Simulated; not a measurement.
Reaction (substitution at a C–C bond): `C=CCB(F)F` + `BN[SiH3]` → `BN([SiH3])C=C` + `CB(F)F`

Calculated with an electronic-structure code (gas phase, PBE0-D4/def2-TZVP geometries, no zero-point term in ΔE). CCSD(T)/CBS adds triple-zeta CCSD(T) − MP2 to the extrapolated MP2 energy (def2 sets, frozen cores). Functionals use def2-TZVPP. One conformer a species, not always the lowest.

`C=CCB(F)F`:

Cartesian coordinates in Å:
```
C 0.707 0.803 1.567
C -0.096 0.711 0.517
C 0.218 -0.045 -0.732
B -0.797 -1.178 -1.091
F -0.466 -2.160 -1.912
F -2.034 -1.194 -0.629
H 1.683 0.328 1.579
H 0.417 1.356 2.452
H -1.067 1.199 0.550
H 0.205 0.639 -1.596
H 1.231 -0.457 -0.705
```

`BN[SiH3]`:

Z-matrix (Å, degrees):
```
Si
N 1 1.745
H 1 1.487 2 110.4
H 1 1.480 2 107.6 3 -120.5
H 1 1.487 2 110.4 3 119.0
B 2 1.399 1 126.7 3 120.4
H 2 1.011 1 116.7 3 -59.6
H 6 1.198 2 119.6 1 -180.0
H 6 1.198 2 119.0 1 -0.0
```

`BN([SiH3])C=C`:

Z-matrix (Å, degrees):
```
Si
N 1 1.765
H 1 1.485 2 109.8
H 1 1.485 2 109.8 3 -119.3
H 1 1.478 2 107.3 3 120.3
C 2 1.404 1 118.9 3 59.7
B 2 1.408 1 121.0 3 -120.3
C 6 1.329 2 126.1 1 0.0
H 6 1.086 2 113.4 1 -180.0
H 7 1.197 2 118.8 1 -180.0
H 7 1.194 2 119.4 1 -0.0
H 8 1.081 6 119.8 2 180.0
H 8 1.084 6 123.2 2 -0.0
```

`CB(F)F`:

Cartesian coordinates in Å:
```
C -0.355 0.341 0.498
B 0.436 -0.389 -0.624
F 1.244 0.244 -1.458
F 0.345 -1.699 -0.794
H -0.253 1.424 0.451
H -1.415 0.078 0.451
H -0.002 0.001 1.476
```

CCSD(T)/CBS gives +0.8 kcal/mol.

Question: Another level gave +1.7 kcal/mol. Which?
A. BHLYP/def2-TZVPP
B. LDA (SPW92)/def2-TZVPP
C. revPBE-D4/def2-TZVPP
D. r2SCAN0/def2-TZVPP

Answer: A. BHLYP 1.7, r2SCAN0 0.4, revPBE-D4 -1.3, LDA (SPW92) -2.4 kcal/mol.

Largest T1 diagnostic among the species: 0.013.

Leaving LDA and LC-ωPBE aside and taking each functional with its dispersion term where it has one, the values, not all of them listed here, spread over 2.1 kcal/mol, from revPBE-D4 to B2PLYP. LDA lies −2.4 kcal/mol from PBE without D4. In def2-TZVPP, CCSD(T) changes the Hartree–Fock value by −2.7 kcal/mol (the triples alone add −0.7 kcal/mol) and MP2 changes it by −3.2 kcal/mol. The D4 term adds −1.5 kcal/mol with B3LYP and −0.8 kcal/mol with PBE0; it sums over pairs of atoms, weighted by their polarisabilities, and B3LYP, whose exchange is more repulsive, gets the larger term.

B3LYP here is the variant with VWN-RPA as its local correlation; programs differ in this.

CCSD(T)/CBS has its own doubt, a few kJ/mol and more with outer-core shells, so smaller differences from it don't rank the levels.

Wall-clock times of runs on species here (7 to 13 atoms): revPBE-D4/def2-TZVPP single point (4 runs), 0.85 to 2.8 s each on 2 to 4 threads, plus one NVIDIA H100 GPU for one of the runs; PBE-D4/def2-TZVPP single point (4 runs), 1.1 to 3.5 s each on 2 to 4 threads, plus one NVIDIA H100 GPU for one of the runs; PBE0-D4/def2-TZVP relaxation (4 runs), 7.5 to 33 s each on 2 to 4 threads, plus one NVIDIA H100 GPU for one of the runs; PBE0-D4/def2-TZVP vibrational analysis (4 runs), 32 to 81 s each on 2 to 4 threads, plus one NVIDIA H100 GPU for one of the runs. They ran on various AMD EPYC and Arm Neoverse processors. The hosts and some GPUs were shared with other jobs. The program was a development build.
